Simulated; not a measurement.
**Molecular dynamics of ClH8NSi2**

The input (input.yaml):

```yaml
crystal:
  periodic: [false, false, false]
  atoms:
    - { symbol: Si, position_ang: [-1.1625, 0.1571, 0.3933] }
    - { symbol: "N", position_ang: [0.3308, -1.2489, 0.9666] }
    - { symbol: H, position_ang: [-1.4797, 0.2351, 1.8213] }
    - { symbol: H, position_ang: [-1.9981, 1.2887, -0.0947] }
    - { symbol: Cl, position_ang: [-2.145, -1.3699, -0.537] }
    - { symbol: H, position_ang: [0.9669, -0.5769, 0.0045] }
    - { symbol: Si, position_ang: [0.8441, 0.9848, -1.0288] }
    - { symbol: H, position_ang: [0.188, -2.2315, 0.7636] }
    - { symbol: H, position_ang: [0.808, -1.1619, 1.8571] }
    - { symbol: H, position_ang: [0.7458, 0.5895, -2.4352] }
    - { symbol: H, position_ang: [2.2942, 0.906, -0.732] }
    - { symbol: H, position_ang: [0.6075, 2.4278, -0.9787] }
magnetization:
  spin_polarized: true
basis:
  gaussian: { orbitals: STO-3G }
hamiltonian:
  xc: pbe0
md:
  timestep: 0.5
  n_steps: 150
  ensemble: nve
  temperature: 100.0
  initial_velocities: maxwell_boltzmann
  seed: 484488
```

Run as:

```bash
$ dft run input.yaml --threads 1 --pin off --max-ram 2048MiB --backend cpu --events-out ev --progress --plain --runs-dir out
```

It starts from a rough guess of a transition structure, not a stationary point.

Output, in part (one step line in 2, the closing report, with atoms numbered from 0):

```
md step     0: t =     0.00 fs  T =   100.0 K  F+E_penalty+E_count = -29545.59697436 eV  E_kin = 0.129260 eV  conserved = -29545.46771436 eV  (24 SCF iters)
md step     2: t =     1.00 fs  T =   154.1 K  F+E_penalty+E_count = -29545.66839954 eV  E_kin = 0.199229 eV  conserved = -29545.46917048 eV  (24 SCF iters)
md step     4: t =     2.00 fs  T =   421.0 K  F+E_penalty+E_count = -29546.01549912 eV  E_kin = 0.544214 eV  conserved = -29545.47128517 eV  (27 SCF iters)
md step     6: t =     3.00 fs  T =   786.9 K  F+E_penalty+E_count = -29546.49416295 eV  E_kin = 1.017136 eV  conserved = -29545.47702648 eV  (26 SCF iters)
md step     8: t =     4.00 fs  T =   973.6 K  F+E_penalty+E_count = -29546.75054235 eV  E_kin = 1.258535 eV  conserved = -29545.49200710 eV  (25 SCF iters)
md step    10: t =     5.00 fs  T =   615.3 K  F+E_penalty+E_count = -29546.26707113 eV  E_kin = 0.795376 eV  conserved = -29545.47169473 eV  (26 SCF iters)
md step    12: t =     6.00 fs  T =   681.5 K  F+E_penalty+E_count = -29546.34683180 eV  E_kin = 0.880879 eV  conserved = -29545.46595233 eV  (25 SCF iters)
md step    14: t =     7.00 fs  T =  1275.2 K  F+E_penalty+E_count = -29547.14717354 eV  E_kin = 1.648266 eV  conserved = -29545.49890731 eV  (25 SCF iters)
md step    16: t =     8.00 fs  T =  1155.4 K  F+E_penalty+E_count = -29546.97272076 eV  E_kin = 1.493498 eV  conserved = -29545.47922270 eV  (25 SCF iters)
md step    18: t =     9.00 fs  T =   815.3 K  F+E_penalty+E_count = -29546.52253657 eV  E_kin = 1.053822 eV  conserved = -29545.46871441 eV  (24 SCF iters)
md step    20: t =    10.00 fs  T =   727.8 K  F+E_penalty+E_count = -29546.41134259 eV  E_kin = 0.940805 eV  conserved = -29545.47053731 eV  (27 SCF iters)
md step    22: t =    11.00 fs  T =   862.1 K  F+E_penalty+E_count = -29546.58601067 eV  E_kin = 1.114401 eV  conserved = -29545.47160986 eV  (27 SCF iters)
md step    24: t =    12.00 fs  T =  1151.6 K  F+E_penalty+E_count = -29546.96124883 eV  E_kin = 1.488605 eV  conserved = -29545.47264387 eV  (26 SCF iters)
md step    26: t =    13.00 fs  T =  1510.3 K  F+E_penalty+E_count = -29547.43388925 eV  E_kin = 1.952270 eV  conserved = -29545.48161970 eV  (26 SCF iters)
md step    28: t =    14.00 fs  T =  1568.2 K  F+E_penalty+E_count = -29547.51941703 eV  E_kin = 2.027031 eV  conserved = -29545.49238622 eV  (25 SCF iters)
md step    30: t =    15.00 fs  T =  1203.8 K  F+E_penalty+E_count = -29547.01742695 eV  E_kin = 1.555978 eV  conserved = -29545.46144910 eV  (25 SCF iters)
md step    32: t =    16.00 fs  T =  1495.5 K  F+E_penalty+E_count = -29547.41409031 eV  E_kin = 1.933091 eV  conserved = -29545.48099930 eV  (24 SCF iters)
md step    34: t =    17.00 fs  T =  1873.2 K  F+E_penalty+E_count = -29547.91443907 eV  E_kin = 2.421336 eV  conserved = -29545.49310282 eV  (25 SCF iters)
md step    36: t =    18.00 fs  T =  1663.0 K  F+E_penalty+E_count = -29547.62363629 eV  E_kin = 2.149580 eV  conserved = -29545.47405635 eV  (25 SCF iters)
md step    38: t =    19.00 fs  T =  1447.9 K  F+E_penalty+E_count = -29547.34474290 eV  E_kin = 1.871596 eV  conserved = -29545.47314660 eV  (26 SCF iters)
md step    40: t =    20.00 fs  T =  1346.9 K  F+E_penalty+E_count = -29547.21536857 eV  E_kin = 1.741026 eV  conserved = -29545.47434256 eV  (26 SCF iters)
md step    42: t =    21.00 fs  T =  1312.2 K  F+E_penalty+E_count = -29547.16788455 eV  E_kin = 1.696140 eV  conserved = -29545.47174433 eV  (26 SCF iters)
md step    44: t =    22.00 fs  T =  1417.2 K  F+E_penalty+E_count = -29547.30628586 eV  E_kin = 1.831840 eV  conserved = -29545.47444610 eV  (25 SCF iters)
md step    46: t =    23.00 fs  T =  1534.8 K  F+E_penalty+E_count = -29547.46844412 eV  E_kin = 1.983838 eV  conserved = -29545.48460564 eV  (25 SCF iters)
md step    48: t =    24.00 fs  T =  1378.0 K  F+E_penalty+E_count = -29547.25745373 eV  E_kin = 1.781259 eV  conserved = -29545.47619467 eV  (25 SCF iters)
md step    50: t =    25.00 fs  T =  1357.6 K  F+E_penalty+E_count = -29547.22899847 eV  E_kin = 1.754856 eV  conserved = -29545.47414257 eV  (24 SCF iters)
md step    52: t =    26.00 fs  T =  1471.2 K  F+E_penalty+E_count = -29547.39511145 eV  E_kin = 1.901681 eV  conserved = -29545.49343016 eV  (22 SCF iters)
md step    54: t =    27.00 fs  T =  1152.7 K  F+E_penalty+E_count = -29546.96086083 eV  E_kin = 1.490011 eV  conserved = -29545.47085018 eV  (25 SCF iters)
md step    56: t =    28.00 fs  T =  1030.5 K  F+E_penalty+E_count = -29546.80736694 eV  E_kin = 1.331998 eV  conserved = -29545.47536847 eV  (23 SCF iters)
md step    58: t =    29.00 fs  T =  1027.4 K  F+E_penalty+E_count = -29546.80789431 eV  E_kin = 1.328010 eV  conserved = -29545.47988423 eV  (26 SCF iters)
md step    60: t =    30.00 fs  T =   901.3 K  F+E_penalty+E_count = -29546.63885639 eV  E_kin = 1.165063 eV  conserved = -29545.47379294 eV  (26 SCF iters)
md step    62: t =    31.00 fs  T =   832.3 K  F+E_penalty+E_count = -29546.54797133 eV  E_kin = 1.075792 eV  conserved = -29545.47217981 eV  (26 SCF iters)
md step    64: t =    32.00 fs  T =   888.2 K  F+E_penalty+E_count = -29546.62487412 eV  E_kin = 1.148052 eV  conserved = -29545.47682240 eV  (26 SCF iters)
md step    66: t =    33.00 fs  T =   933.1 K  F+E_penalty+E_count = -29546.68181903 eV  E_kin = 1.206164 eV  conserved = -29545.47565524 eV  (25 SCF iters)
md step    68: t =    34.00 fs  T =  1064.5 K  F+E_penalty+E_count = -29546.84954908 eV  E_kin = 1.375967 eV  conserved = -29545.47358168 eV  (25 SCF iters)
md step    70: t =    35.00 fs  T =  1269.7 K  F+E_penalty+E_count = -29547.13241187 eV  E_kin = 1.641227 eV  conserved = -29545.49118502 eV  (24 SCF iters)
md step    72: t =    36.00 fs  T =  1060.4 K  F+E_penalty+E_count = -29546.84511878 eV  E_kin = 1.370639 eV  conserved = -29545.47447983 eV  (24 SCF iters)
md step    74: t =    37.00 fs  T =   998.0 K  F+E_penalty+E_count = -29546.75858738 eV  E_kin = 1.290022 eV  conserved = -29545.46856554 eV  (26 SCF iters)
md step    76: t =    38.00 fs  T =  1300.0 K  F+E_penalty+E_count = -29547.16443876 eV  E_kin = 1.680394 eV  conserved = -29545.48404473 eV  (26 SCF iters)
md step    78: t =    39.00 fs  T =  1376.0 K  F+E_penalty+E_count = -29547.25776544 eV  E_kin = 1.778574 eV  conserved = -29545.47919176 eV  (26 SCF iters)
md step    80: t =    40.00 fs  T =  1281.2 K  F+E_penalty+E_count = -29547.12857010 eV  E_kin = 1.656086 eV  conserved = -29545.47248393 eV  (26 SCF iters)
md step    82: t =    41.00 fs  T =  1280.2 K  F+E_penalty+E_count = -29547.12718541 eV  E_kin = 1.654772 eV  conserved = -29545.47241320 eV  (26 SCF iters)
md step    84: t =    42.00 fs  T =  1416.7 K  F+E_penalty+E_count = -29547.30417284 eV  E_kin = 1.831248 eV  conserved = -29545.47292459 eV  (26 SCF iters)
md step    86: t =    43.00 fs  T =  1697.9 K  F+E_penalty+E_count = -29547.66797972 eV  E_kin = 2.194714 eV  conserved = -29545.47326615 eV  (26 SCF iters)
md step    88: t =    44.00 fs  T =  2032.7 K  F+E_penalty+E_count = -29548.11636360 eV  E_kin = 2.627437 eV  conserved = -29545.48892666 eV  (24 SCF iters)
md step    90: t =    45.00 fs  T =  1871.6 K  F+E_penalty+E_count = -29547.90749130 eV  E_kin = 2.419250 eV  conserved = -29545.48824176 eV  (24 SCF iters)
md step    92: t =    46.00 fs  T =  1422.1 K  F+E_penalty+E_count = -29547.29847433 eV  E_kin = 1.838185 eV  conserved = -29545.46028916 eV  (24 SCF iters)
md step    94: t =    47.00 fs  T =  1620.6 K  F+E_penalty+E_count = -29547.57487546 eV  E_kin = 2.094848 eV  conserved = -29545.48002702 eV  (24 SCF iters)
md step    96: t =    48.00 fs  T =  1848.3 K  F+E_penalty+E_count = -29547.87705400 eV  E_kin = 2.389111 eV  conserved = -29545.48794329 eV  (25 SCF iters)
md step    98: t =    49.00 fs  T =  1609.8 K  F+E_penalty+E_count = -29547.55860411 eV  E_kin = 2.080853 eV  conserved = -29545.47775138 eV  (26 SCF iters)
md step   100: t =    50.00 fs  T =  1230.6 K  F+E_penalty+E_count = -29547.06238067 eV  E_kin = 1.590666 eV  conserved = -29545.47171490 eV  (26 SCF iters)
md step   102: t =    51.00 fs  T =  1017.2 K  F+E_penalty+E_count = -29546.78254471 eV  E_kin = 1.314788 eV  conserved = -29545.46775669 eV  (26 SCF iters)
md step   104: t =    52.00 fs  T =  1158.6 K  F+E_penalty+E_count = -29546.96681669 eV  E_kin = 1.497632 eV  conserved = -29545.46918432 eV  (25 SCF iters)
md step   106: t =    53.00 fs  T =  1539.4 K  F+E_penalty+E_count = -29547.47483175 eV  E_kin = 1.989853 eV  conserved = -29545.48497850 eV  (24 SCF iters)
md step   108: t =    54.00 fs  T =  1517.4 K  F+E_penalty+E_count = -29547.45636673 eV  E_kin = 1.961408 eV  conserved = -29545.49495878 eV  (24 SCF iters)
md step   110: t =    55.00 fs  T =   912.2 K  F+E_penalty+E_count = -29546.64299011 eV  E_kin = 1.179112 eV  conserved = -29545.46387848 eV  (24 SCF iters)
md step   112: t =    56.00 fs  T =   910.5 K  F+E_penalty+E_count = -29546.64501360 eV  E_kin = 1.176891 eV  conserved = -29545.46812237 eV  (25 SCF iters)
md step   114: t =    57.00 fs  T =  1396.4 K  F+E_penalty+E_count = -29547.29805860 eV  E_kin = 1.805003 eV  conserved = -29545.49305534 eV  (26 SCF iters)
md step   116: t =    58.00 fs  T =  1325.8 K  F+E_penalty+E_count = -29547.19593607 eV  E_kin = 1.713667 eV  conserved = -29545.48226938 eV  (26 SCF iters)
md step   118: t =    59.00 fs  T =   927.8 K  F+E_penalty+E_count = -29546.66956231 eV  E_kin = 1.199236 eV  conserved = -29545.47032660 eV  (27 SCF iters)
md step   120: t =    60.00 fs  T =   721.8 K  F+E_penalty+E_count = -29546.39899937 eV  E_kin = 0.932940 eV  conserved = -29545.46605908 eV  (27 SCF iters)
md step   122: t =    61.00 fs  T =   913.9 K  F+E_penalty+E_count = -29546.65076569 eV  E_kin = 1.181327 eV  conserved = -29545.46943861 eV  (27 SCF iters)
md step   124: t =    62.00 fs  T =  1348.1 K  F+E_penalty+E_count = -29547.22115704 eV  E_kin = 1.742608 eV  conserved = -29545.47854918 eV  (26 SCF iters)
md step   126: t =    63.00 fs  T =  1603.0 K  F+E_penalty+E_count = -29547.56182199 eV  E_kin = 2.072018 eV  conserved = -29545.48980368 eV  (26 SCF iters)
md step   128: t =    64.00 fs  T =  1293.7 K  F+E_penalty+E_count = -29547.15418792 eV  E_kin = 1.672295 eV  conserved = -29545.48189289 eV  (26 SCF iters)
md step   130: t =    65.00 fs  T =   943.1 K  F+E_penalty+E_count = -29546.67563357 eV  E_kin = 1.218992 eV  conserved = -29545.45664135 eV  (26 SCF iters)
md step   132: t =    66.00 fs  T =  1408.7 K  F+E_penalty+E_count = -29547.30289666 eV  E_kin = 1.820877 eV  conserved = -29545.48201986 eV  (26 SCF iters)
md step   134: t =    67.00 fs  T =  1828.3 K  F+E_penalty+E_count = -29547.85456486 eV  E_kin = 2.363262 eV  conserved = -29545.49130242 eV  (26 SCF iters)
md step   136: t =    68.00 fs  T =  1636.1 K  F+E_penalty+E_count = -29547.59249609 eV  E_kin = 2.114835 eV  conserved = -29545.47766090 eV  (26 SCF iters)
md step   138: t =    69.00 fs  T =  1299.0 K  F+E_penalty+E_count = -29547.14773183 eV  E_kin = 1.679084 eV  conserved = -29545.46864770 eV  (26 SCF iters)
md step   140: t =    70.00 fs  T =  1225.9 K  F+E_penalty+E_count = -29547.05314374 eV  E_kin = 1.584614 eV  conserved = -29545.46852993 eV  (26 SCF iters)
md step   142: t =    71.00 fs  T =  1448.1 K  F+E_penalty+E_count = -29547.34436067 eV  E_kin = 1.871755 eV  conserved = -29545.47260558 eV  (26 SCF iters)
md step   144: t =    72.00 fs  T =  1762.3 K  F+E_penalty+E_count = -29547.75947758 eV  E_kin = 2.277919 eV  conserved = -29545.48155879 eV  (26 SCF iters)
md step   146: t =    73.00 fs  T =  1777.5 K  F+E_penalty+E_count = -29547.78825156 eV  E_kin = 2.297545 eV  conserved = -29545.49070618 eV  (24 SCF iters)
md step   148: t =    74.00 fs  T =  1306.7 K  F+E_penalty+E_count = -29547.15988607 eV  E_kin = 1.688994 eV  conserved = -29545.47089176 eV  (24 SCF iters)
md step   150: t =    75.00 fs  T =  1231.0 K  F+E_penalty+E_count = -29547.05640624 eV  E_kin = 1.591182 eV  conserved = -29545.46522406 eV  (22 SCF iters)
Total energy: -29547.05642657 eV, -1085.8342959623 hartree
Atom 0 at    -1.322230     0.610886     0.072579 Å, force     0.798711     0.229169    -1.438259 eV/Å
Atom 1 at     0.686509    -2.185192     1.177713 Å, force     8.130937     3.295726    -4.822602 eV/Å
Atom 2 at    -1.138595     0.954761     1.474047 Å, force    -0.580507    -0.634353     0.059958 eV/Å
Atom 3 at    -2.399076     1.415869    -0.511646 Å, force     0.249374    -0.210866     0.431745 eV/Å
Atom 4 at    -2.030715    -1.412288    -0.426602 Å, force     0.619457     1.468323     0.714650 eV/Å
Atom 5 at     1.200866    -2.793218     0.473776 Å, force    -1.192982     0.466527     0.775999 eV/Å
Atom 6 at     0.694280     1.166142    -0.980342 Å, force    -0.310615    -1.087531     0.616114 eV/Å
Atom 7 at    -0.203190    -2.371819     1.232565 Å, force    -9.522528    -2.215971    -0.900487 eV/Å
Atom 8 at     0.977287    -2.463950     2.043646 Å, force     2.618566    -1.476440     4.951911 eV/Å
Atom 9 at     0.748188     0.194522    -2.036526 Å, force     0.151718     0.140984    -0.451128 eV/Å
Atom 10 at     1.876171     0.823192    -0.141052 Å, force    -0.925629     0.683999    -0.443953 eV/Å
Atom 11 at     0.733551     2.522735    -1.559253 Å, force    -0.036502    -0.659567     0.506053 eV/Å
Dipole moment:     0.223291     0.243496     0.251090 e Å
```

All steps were run. The conserved energy stayed within 2.6 meV per atom of its start (net change 0.21 meV per atom), so there is no drift, though single steps change it by up to 26 meV in the whole system, a sign of fast motions only just resolved. The system heated up, since it started high on the potential surface and ran downhill. A run of 0.075 ps of so small a system gives no equilibrium averages. The orbitals stay closed-shell, which can raise the energy where a bond breaks towards radicals; this wasn't checked here. Limits of this set-up: minimal basis.

The step under study would form Si1–Si7, N2–H6 and break Si1–N2, H6–Si7. These pairs go: Si1–Si7 2.59 → 2.34 Å, N2–H6 1.33 → 1.06 Å, Si1–N2 2.13 → 3.62 Å, H6–Si7 1.88 → 4.25 Å. In the last frame they stand as after the step (other bonds may differ from the relaxed reactants and products). It ends as ClH5Si2 + H3N. Pairs count as bonded within 1.25 times the sum of covalent radii (0.12 Å more for H–H).

Last frame:

```xyz
12
Properties=species:S:1:pos:R:3
Si -1.322 0.611 0.073
N 0.686 -2.185 1.178
H -1.139 0.955 1.474
H -2.399 1.416 -0.512
Cl -2.031 -1.412 -0.427
H 1.201 -2.793 0.474
Si 0.694 1.166 -0.980
H -0.203 -2.372 1.233
H 0.977 -2.464 2.044
H 0.748 0.195 -2.037
H 1.876 0.823 -0.141
H 0.734 2.523 -1.559
```

Run time: 8 min on 1 thread of Intel(R) Xeon(R) CPU @ 2.60GHz (Ice Lake), with other jobs on the host, peak memory 0.17 GiB.
